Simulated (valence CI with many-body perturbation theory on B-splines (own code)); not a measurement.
**Fr36+: M1 decay**

Computed by relativistic CI+MBPT: five valence electrons over a frozen Dirac-Fock core [Kr] 4d10, a basis of 7 s, 7 p, 7 d, 7 f, 4 g, 2 h functions for each j, with the one-electron correlation potential Σ1, the two-electron term Σ2, the three-electron term Σ3, Breit, model QED; selected CI, second order for the rest, scaled by the run's own slope (own B-spline code, finite nucleus).

The last digits are not significant, and no measured levels were compared; by estimate large intervals hold to a few tenths of a per cent, small ones and those within an open d or f shell to about a per cent. Among the levels kept, up to 960 cm⁻¹ of a level comes from second order outside the variational space, and about a tenth of that is noise between levels of different J, which matters for small intervals. Only levels of the ground parity were solved; by the run's estimate the other parity begins above the list, which can be wrong where configurations are misplaced.

Lines 1 to 50 of 120 in falling wavelength, among levels below 544440 cm⁻¹, chosen from the decays that carry over 1 % of a level's rate. Wavelengths and rates use the calculated energies. S is in atomic units (e²a₀⁴ for E2 and M2, e²a₀⁶ for E3), for M1 in squared Bohr magnetons. Weak lines are less certain than strong ones. Lines between different terms over intervals too small for the method are left out, as are lines whose strength nearly cancels. Where a level lies close to another of its J and parity, the split of strength between their lines is uncertain.

Levels are named by their leading jj configuration (3d3/2^4 stands for four electrons in 3d with j = 3/2), which in mixed levels can hold well under half, so a name can repeat and another be missing. Letters in brackets count levels of one name in rising energy.

```csv
λ vac (Å),Upper,Lower,Type,A (s⁻¹),S (a.u.)
21550,(4f5/2^3 4f7/2^2) J=21/2,(4f5/2^3 4f7/2^2) J=19/2,M1,1.18e+00,9.59e+00
15640,(4f5/2^4 4f7/2) J=13/2,(4f5/2^4 4f7/2) J=11/2 [a],M1,7.70e+00,1.53e+01
12760,(4f5/2^3 4f7/2^2) J=17/2 [b],(4f5/2^3 4f7/2^2) J=19/2,M1,1.04e+00,1.44e+00
12600,(4f5/2^4 4f7/2) J=1/2,(4f5/2^4 4f7/2) J=3/2 [a],M1,3.89e+01,5.76e+00
9755,(4f5/2^4 4f7/2) J=13/2,(4f5/2^4 4f7/2) J=15/2,M1,1.51e+01,7.30e+00
9664,(4f5/2^3 4f7/2^2) J=17/2 [b],(4f5/2^3 4f7/2^2) J=15/2 [b],M1,1.32e+01,7.93e+00
7058,(4f5/2^4 4f7/2) J=11/2 [a],(4f5/2^4 4f7/2) J=9/2 [a],M1,1.29e+02,2.02e+01
7028,(4f5/2^4 4f7/2) J=3/2 [b],(4f5/2^3 4f7/2^2) J=5/2 [b],M1,3.11e+01,1.60e+00
6216,(4f5/2^3 4f7/2^2) J=9/2 [c],(4f5/2^3 4f7/2^2) J=7/2 [a],M1,5.89e+01,5.24e+00
5769,(4f5/2^4 4f7/2) J=7/2 [b],(4f5/2^4 4f7/2) J=9/2 [a],M1,2.89e+01,1.65e+00
5699,(4f5/2^4 4f7/2) J=11/2 [b],(4f5/2^4 4f7/2) J=9/2 [b],M1,1.05e+02,8.67e+00
5335,(4f5/2^4 4f7/2) J=9/2 [b],(4f5/2^4 4f7/2) J=7/2 [b],M1,2.02e+02,1.14e+01
5103,(4f5/2^3 4f7/2^2) J=19/2,(4f5/2^3 4f7/2^2) J=17/2 [a],M1,1.53e+02,1.51e+01
4564,(4f5/2^4 4f7/2) J=9/2 [b],(4f5/2^4 4f7/2) J=11/2 [a],M1,3.07e+01,1.08e+00
4158,(4f5/2^3 4f7/2^2) J=5/2 [d],(4f5/2^3 4f7/2^2) J=7/2 [b],M1,8.99e+01,1.44e+00
3876,(4f5/2^4 4f7/2) J=3/2 [b],(4f5/2^3 4f7/2^2) J=5/2 [a],M1,1.27e+02,1.09e+00
3645,(4f5/2^3 4f7/2^2) J=17/2 [b],(4f5/2^3 4f7/2^2) J=17/2 [a],M1,8.79e+00,2.84e-01
3503,(4f5/2^3 4f7/2^2) J=15/2 [b],(4f5/2^3 4f7/2^2) J=13/2 [a],M1,3.96e+02,1.01e+01
3415,(4f5/2^4 4f7/2) J=9/2 [a],(4f5/2^4 4f7/2) J=7/2 [a],M1,1.46e+03,2.15e+01
3236,(4f5/2^3 4f7/2^2) J=5/2 [a],(4f5/2^4 4f7/2) J=7/2 [b],M1,5.11e+02,3.85e+00
3207,(4f5/2^3 4f7/2^2) J=7/2 [a],(4f5/2^3 4f7/2^2) J=5/2 [a],M1,4.05e+02,3.96e+00
3024,(4f5/2^4 4f7/2) J=11/2 [b],(4f5/2^4 4f7/2) J=13/2,M1,9.47e+01,1.17e+00
2960,(4f5/2^3 4f7/2^2) J=15/2 [b],(4f5/2^3 4f7/2^2) J=15/2 [a],M1,6.33e+01,9.74e-01
2873,(4f5/2^4 4f7/2) J=7/2 [b],(4f5/2^4 4f7/2) J=5/2,M1,1.58e+03,1.11e+01
2868,(4f5/2^3 4f7/2^2) J=3/2 [b],(4f5/2^4 4f7/2) J=3/2 [b],M1,1.21e+02,4.22e-01
2794,(4f5/2^3 4f7/2^2) J=11/2 [b],(4f5/2^3 4f7/2^2) J=11/2 [a],M1,4.94e+02,4.79e+00
2794,(4f5/2^3 4f7/2^2) J=9/2 [b],(4f5/2^3 4f7/2^2) J=9/2 [a],M1,3.55e+02,2.87e+00
2772,(4f5/2^4 4f7/2) J=9/2 [b],(4f5/2^4 4f7/2) J=9/2 [a],M1,3.08e+01,2.43e-01
2718,(4f5/2^3 4f7/2^2) J=9/2 [c],(4f5/2^3 4f7/2^2) J=9/2 [a],M1,4.19e+02,3.12e+00
2662,(4f5/2^3 4f7/2^2) J=7/2 [b],(4f5/2^3 4f7/2^2) J=5/2 [a],M1,1.55e+02,8.69e-01
2611,(4f5/2^3 4f7/2^2) J=13/2 [b],(4f5/2^3 4f7/2^2) J=13/2 [a],M1,8.97e+01,8.29e-01
2535,(4f5/2^3 4f7/2^2) J=13/2 [b],(4f5/2^3 4f7/2^2) J=11/2 [a],M1,7.55e+02,6.39e+00
2534,(4f5/2^4 4f7/2) J=11/2 [b],(4f5/2^4 4f7/2) J=11/2 [a],M1,6.34e+01,4.59e-01
2446,(4f5/2^3 4f7/2^2) J=9/2 [b],(4f5/2^4 4f7/2) J=11/2 [b],M1,3.92e+02,2.13e+00
2439,(4f5/2^3 4f7/2^2) J=15/2 [a],(4f5/2^4 4f7/2) J=13/2,M1,6.77e+02,5.83e+00
2416,(4f5/2^3 4f7/2^2) J=9/2 [a],(4f5/2^4 4f7/2) J=7/2 [b],M1,1.72e+02,8.97e-01
2388,(4f5/2^3 4f7/2^2) J=9/2 [c],(4f5/2^4 4f7/2) J=11/2 [b],M1,5.02e+01,2.53e-01
2341,(4f5/2^3 4f7/2^2) J=5/2 [c],(4f5/2^3 4f7/2^2) J=5/2 [b],M1,1.76e+02,5.03e-01
2307,(4f5/2^3 4f7/2^2) J=7/2 [a],(4f5/2^4 4f7/2) J=9/2 [b],M1,3.28e+02,1.19e+00
2266,(4f5/2^3 4f7/2^2) J=17/2 [b],(4f5/2^3 4f7/2^2) J=15/2 [a],M1,9.02e+00,7.00e-02
2192,(4f5/2^3 4f7/2^2) J=3/2 [b],(4f5/2^3 4f7/2^2) J=3/2 [a],M1,7.70e+01,1.20e-01
2163,(4f5/2^3 4f7/2^2) J=13/2 [a],(4f5/2^4 4f7/2) J=13/2,M1,3.19e+03,1.67e+01
2148,(4f5/2^3 4f7/2^2) J=5/2 [d],(4f5/2^3 4f7/2^2) J=3/2 [a],M1,1.92e+03,4.22e+00
2145,(4f5/2^4 4f7/2) J=7/2 [b],(4f5/2^4 4f7/2) J=7/2 [a],M1,8.17e+02,2.39e+00
2091,(4f5/2^3 4f7/2^2) J=11/2 [b],(4f5/2^4 4f7/2) J=11/2 [b],M1,2.81e+02,1.14e+00
2084,(4f5/2^3 4f7/2^2) J=13/2 [c],(4f5/2^3 4f7/2^2) J=15/2 [a],M1,1.86e+02,8.76e-01
2037,(4f5/2^3 4f7/2^2) J=3/2 [b],(4f5/2^3 4f7/2^2) J=5/2 [b],M1,2.15e+02,2.70e-01
1995,(4f5/2^4 4f7/2) J=7/2 [a],(4f5/2^5) J=5/2,M1,6.29e+03,1.48e+01
1951,(4f5/2^3 4f7/2^2) J=15/2 [a],(4f5/2^4 4f7/2) J=15/2,M1,4.87e+03,2.14e+01
1942,(4f5/2^3 4f7/2^2) J=13/2 [b],(4f5/2^4 4f7/2) J=11/2 [b],M1,3.50e+02,1.33e+00
```

Cost: the calculation behind this took 6.7 min of wall time on one thread of Intel Xeon at 2.3 GHz. The host was shared with other jobs, which can slow a run.
